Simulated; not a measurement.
Reaction (formal exchange of groups at the Si–C bond): `[SiH3][CH]1[NH][GeH2]1` + `C=C[SiH](F)F` → `C=C[Si](F)(F)[SiH3]` + `[CH2]1[NH][GeH2]1`

Computed with an electronic-structure code on PBE0-D4/def2-TZVP structures; ΔE is electronic, products minus reactants. CBS: MP2 limit from def2 TZ/QZ plus the TZ coupled-cluster correction, frozen cores. Functionals use def2-TZVPP. For Ge outer-core shells are correlated without core-valence functions, which leaves a few kJ/mol of doubt a bond. Scalar relativity is left out up to krypton. One conformer a species, not always the lowest.

```
        level  ΔE (eV)
       r2SCAN     0.07
HF/def2-TZVPP     0.20
```

(1) What does CCSD(T)/CBS give? (An estimate is asked.)

Largest T1 diagnostic among the species: 0.013.

Results:

(1) The program gave: +0.18 eV. The listed levels differ from it by -0.11, 0.02 eV.

From PBE to PBE0 (25 % exact exchange), in def2-TZVPP and without D4, ΔE moves by +0.05 eV.

CCSD(T)/CBS has its own doubt, a few kJ/mol and more with outer-core shells, so smaller differences from it don't rank the levels.

Wall-clock times of runs on species here: PBE0-D4/def2-TZVP vibrational analysis (3 runs), 94 s to 3.5 min each. They ran on 2 to 4 threads of Arm Neoverse V1 (where recorded). Some shared hosts; development build.
